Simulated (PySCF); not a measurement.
C3H11GaOSi

C3H11GaOSi is a small molecule, neutral, singlet. The structure, one conformer, was relaxed in the gas phase by PBE0-D3(BJ)/def2-SVP. No frequency run checks that it is a minimum.

SMILES: C[SiH2][O][Ga]([CH3])[CH3]

```csv
atom,x (Å),y (Å),z (Å)
Si1,-0.070,-1.594,1.405
C2,1.501,-1.216,2.356
O3,-0.298,-0.527,0.183
Ga4,-0.525,0.712,-1.089
C5,-0.504,-0.021,-2.904
C6,-0.706,2.529,-0.384
H7,-1.236,-1.549,2.349
H8,0.019,-2.991,0.866
H9,1.462,-0.211,2.803
H10,1.644,-1.946,3.170
H11,2.382,-1.267,1.697
H12,-1.320,-0.753,-3.017
H13,0.442,-0.562,-3.063
H14,-0.609,0.750,-3.680
H15,0.245,2.825,0.087
H16,-0.956,3.268,-1.158
H17,-1.479,2.552,0.399
```

Shieldings: GIAO PBE0/pcSseg-1. Shifts are against computed references at the same level: C TMS (σ 184.4 ppm), H TMS (σ 31.27 ppm), Si TMS (σ 352.0 ppm). Core levels by delta-SCF with SCAN, pcX-2 on the ionised atom and pcseg-1 elsewhere, spin-free X2C (2p3/2 is the spin-free 2p value less a third of a first-order spin-orbit splitting); from the vacuum level, for chosen atoms.

Q: Give the NMR and core-level values of the distinct atoms.

A: 
| atoms | bonded to | σ (ppm) | δ (ppm) | core level (eV) |
| --- | --- | --- | --- | --- |
| Si1 | 1 C + 1 O + 2 H | 376.1 | -24.1 | 2p3/2 106.43 |
| C2 | 1 Si + 3 H | 182.3 | 2.1 | 1s 289.85 |
| O3 | 1 Ga + 1 Si | 237.1 | - | 1s 536.35 |
| Ga4 | 2 C + 1 O | 1240.8 | - | - |
| C5 | 1 Ga + 3 H | 188.4 | -4.0 | 1s 289.99 |
| C6 | 1 Ga + 3 H | 188.0 | -3.6 | 1s 290.00 |
| H7 | 1 Si | 26.08 | 5.19 | - |
| H8 | 1 Si | 26.04 | 5.23 | - |
| H9 H10 H11 | 1 C | 31.03 | 0.24 | - |
| H12 H13 H14 | 1 C | 31.18 | 0.09 | - |
| H15 H16 H17 | 1 C | 31.19 | 0.08 | - |

Values are those of this one static structure, with the three H of a rotating XH3 group averaged; atoms that internal rotation interchanges would show their mean in an NMR spectrum.

Q: By CAM-B3LYP/def2-SVPD (TDDFT singlets, Tamm-Dancoff triplets, ionisation by delta-SCF), where does absorption start, and what does vertical ionisation take?

A: The first singlet with intensity lies at 6.48 eV (f 0.117); what lies below it is dark. The lowest singlet lies at 5.63 eV (f 0.000), the strongest of the first 6 at 6.48 eV (f 0.117), the lowest triplet at 5.39 eV; vertical ionisation takes 9.46 eV.

Shieldings and excitations lack spin-orbit coupling, which matters at and next to atoms heavier than Zn.

Cost: 3 timed runs behind this (inputs of 17 atoms) took 50 s to 5 min of wall time each, on one thread of Arm Neoverse V1. Of these: PBE0/pcSseg-1 NMR shielding, 50 s; TDDFT CAM-B3LYP/def2-SVPD, 5 min. Each time covers all that its run computed. The hosts were shared with other jobs.
